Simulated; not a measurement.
`C=[CH][GeH]([Cl])[Cl]` + `[GeH3][Se][GeH3]` → `[Cl][GeH]([Cl])[GeH3]` + `C=C[Se][GeH3]`  (redistribution)

Program: an electronic-structure code. Geometries: PBE0-D4/def2-TZVP. ΔE: electronic, gas phase. CCSD(T)/CBS adds triple-zeta CCSD(T) − MP2 to the extrapolated MP2 energy (def2 sets, frozen cores). DFT in def2-TZVPP. B3LYP here is the variant with VWN-RPA as its local correlation; programs differ in this. For Ge, Se outer-core shells are correlated without core-valence functions, which leaves a few kJ/mol of doubt a bond. Scalar relativity is left out up to krypton. Each species was taken in one conformer, which may not be the lowest.

```tsv
level	ΔE (kJ/mol)	difference from CCSD(T)/CBS
LDA (SPW92)	51.0	-17.6
revPBE-D4	52.0	-16.6
BLYP-D4	51.4	-17.2
PBE0-D4	60.8	-7.8
B3LYP-D4	58.7	-9.9
BHLYP-D4	69.2	0.6
ωB97M-V	66.9	-1.7
BLYP	48.8	-19.8
B3LYP	56.6	-12.0
r2SCANh	62.9	-5.7
CAM-B3LYP	61.7	-6.9
HF/def2-SVP	84.8	16.2
MP2/def2-SVP	79.1	10.5
MP2/def2-TZVPP	70.8	2.2
SCS-MP2/def2-QZVPP	70.3	1.7
MP2/CBS(def2)	71.1	2.5
CCSD(T)/CBS	68.6	0
```

Largest T1 diagnostic among the species: 0.011.

From PBE to PBE0 (25 % exact exchange), in def2-TZVPP and without D4, ΔE moves by +9.2 kJ/mol. Leaving LDA and LC-ωPBE aside and taking each functional with its dispersion term where it has one, the values spread over 17.8 kJ/mol, from BLYP-D4 to BHLYP-D4. In def2-TZVPP, CCSD(T) changes the Hartree–Fock value by −12.8 kJ/mol (the triples alone add −1.2 kJ/mol) and MP2 changes it by −10.2 kJ/mol.

CCSD(T)/CBS has its own doubt, a few kJ/mol and more with outer-core shells, so smaller differences from it don't rank the levels.

Wall times of runs on species here (8 to 10 atoms): revPBE-D4/def2-TZVPP single point (4 runs), 1.4 to 2.4 s each; PBE0-D4/def2-TZVPP single point (4 runs), 3.2 to 4.2 s each; wB97M-V/def2-TZVPP single point (4 runs), 9 to 15 s each; CCSD(T)/def2-TZVPP single point (4 runs), 1.8 to 4.5 min each. They ran on 4 threads of Arm Neoverse V2 or Intel Xeon Platinum 8488C (where recorded). Some hosts were shared with other jobs. The program was a development build.
